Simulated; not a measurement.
Values are calculated unless marked as measured or tabulated.
Task: The mean radii <r> (bohr) of the occupied orbitals of an atom or ion are listed with their occupations. Level of theory: non-relativistic Kohn-Sham, LDA (Slater exchange, Perdew-Wang correlation), spin-unpolarised, spherical densities, point nucleus (a radial shooting solver on a logarithmic mesh with Libxc functionals).

orbital  occ.      <r>
1s          2  0.01624
2s          2  0.06626
2p          3  0.05564

Name the element and its charge.

Result: Z = 93, neptunium, charge +86: Np86+ in [He] 2s2 2p3. The 1s radius gives Z: for a bare nucleus <r> = 1.5/Z, 0.01613 bohr for Z = 93, and screening makes it slightly larger (0.01624 here). The occupations add up to 7, and the charge is Z minus that.

Timing: the run behind this took 0.02 s of wall time on one thread (processor not recorded).
